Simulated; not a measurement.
Input for the program: R-CCSD(T)/aug-cc-pVDZ on BFH2 (SMILES BF) with ghost functions, monomers drawn apart or pushed together.

Input:
```yaml
crystal:
  periodic: [false, false, false]
  atoms:
    - {symbol: B, position_ang: [-0.32077891, 0.54307438, 1.32237923]}
    - {symbol: F, position_ang: [-0.58585563, -0.69212587, 0.77599864]}
    - {symbol: H, position_ang: [0.71386174, 1.04776723, 0.98142700]}
    - {symbol: H, position_ang: [-1.28113066, 1.23265026, 1.53135889]}
basis:
  gaussian:
    orbitals: aug-cc-pVDZ
    ghost_atoms:
      - {symbol: O, position_ang: [0.17340761, 0.13658400, 3.25203814]}
      - {symbol: H, position_ang: [0.91818842, -0.48083972, 3.22595705]}
      - {symbol: H, position_ang: [-0.57455332, -0.34130759, 3.63772719]}
magnetization: {spin_polarized: false}
correlation: {method: ccsd_t, electrons: outside_noble_gas}
scf: {lower_state_search: off}
```

Program output:

```
WARN dft: RAYON_NUM_THREADS=1 ignored (pool sized by the plan → 1); use --threads N
Functional definition: HF
these checks for a lower state are left out or cut short: stability, starts, cluster_reference, orbital_swaps, neighbouring_geometries, increment
integrals: 0.13 GiB planned
902 factors; integrals over basis functions are off by at most 9.5e-4 eV
mean field: 0.17 GiB planned
mean field evaluation 1: about -3408.8935 eV, gradient 2.4e1 eV
mean field evaluation 2: about -3408.8921 eV, gradient 2.4e1 eV
mean field evaluation 4: about -3410.1064 eV, gradient 1.9e0 eV
mean field evaluation 8: about -3410.1215 eV, gradient 2.3e-4 eV
mean field -3410.12151591 eV, -125.3196542462 hartree, gradient 1.9e-6 eV, S^2 0.000000; 0 other end points of the search recorded, 0 dependent functions left out
2 core orbitals not correlated
reference -3410.12151591 eV, -125.3196542462 hartree; 6, 6 occupied and 97, 97 virtual orbitals, 902 factors
second order -8.07215450 eV of doubles, -0.00000000 eV of singles
coupled cluster: 0.48 GiB planned
cycle   1  -8.25308175 eV  change   -1.8e-1 eV  update   7.8e-2
cycle   2  -8.48145158 eV  change   -2.3e-1 eV  update   2.3e-2
cycle   3  -8.54927199 eV  change   -6.8e-2 eV  update   1.4e-2
cycle   4  -8.54489948 eV  change    4.4e-3 eV  update   3.7e-3
cycle   5  -8.54321100 eV  change    1.7e-3 eV  update   1.7e-3
cycle   6  -8.54403484 eV  change   -8.2e-4 eV  update   4.7e-4
cycle   7  -8.54396792 eV  change    6.7e-5 eV  update   1.4e-4
cycle   8  -8.54390197 eV  change    6.6e-5 eV  update   4.3e-5
cycle   9  -8.54391145 eV  change   -9.5e-6 eV  update   1.5e-5
cycle  10  -8.54391864 eV  change   -7.2e-6 eV  update   5.3e-6
perturbative correction -0.19861462 eV, -0.0072989528 hartree
Total energy: -3418.86404917 eV, -125.6409364178 hartree
Checks for a lower state left out: stability, starts, cluster_reference, orbital_swaps, neighbouring_geometries, increment
```

The calculation finished and met its thresholds.

Cost: very roughly 5 core-seconds.
